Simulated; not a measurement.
All-electron atom: Zr V in [Kr].

All-electron calculation, scalar-relativistic Kohn-Sham, PBE, spin-unpolarised, spherical densities, finite nucleus; Fermi nuclear charge, rms radius 4.2694 fm. Program: a radial shooting solver on a logarithmic mesh with Libxc functionals.

Energy parts (eV):
part                       energy
total                  -97842.959
kinetic                100606.223
electron-nucleus      -234055.888
Hartree                 38673.840
exchange-correlation    -3067.134

Orbitals (lengths in bohr, moments of r in powers of bohr):
orbital  occ.  eigenvalue (eV)      <r^4>     <r^2>      <r>
1s          2        -17867.61  8.872e-06  0.001853  0.03707
2s          2        -2513.077   0.001674   0.03117   0.1626
2p          6        -2245.722   0.001202   0.02455   0.1417
3s          2        -447.6137    0.09032    0.2408   0.4583
3p          6        -360.5041     0.1017    0.2486   0.4619
3d         10        -217.5947     0.1207    0.2470   0.4520
4s          2         -95.5787      3.801     1.597    1.189
4p          6         -72.8011      5.945     1.968    1.315
4d          0         -40.4291      18.72     3.375    1.708
5s          0         -33.3364      91.88     8.104    2.696
5p          0         -27.0512      150.5     10.34    3.040

The highest occupied level is 4p at -72.801 eV. For comparison, the ionisation energy in NIST's Atomic Spectra Database is 80.35 eV (semi-empirical). In exact Kohn-Sham theory the highest level is minus the ionisation energy, but local and semilocal functionals leave it too shallow, through self-interaction and a potential that decays too fast; potentials with the right tail come closer. Summed over all electrons, <r^2> = 19.66 bohr^2, which gives a Langevin (diamagnetic) susceptibility term of -15.6 x 10^-6 cm^3/mol. The electron density at the nucleus is 7.61e+04 e/bohr^3 (large components only).

Timing: the calculation behind this took 0.14 s of wall time on one thread (processor not recorded).
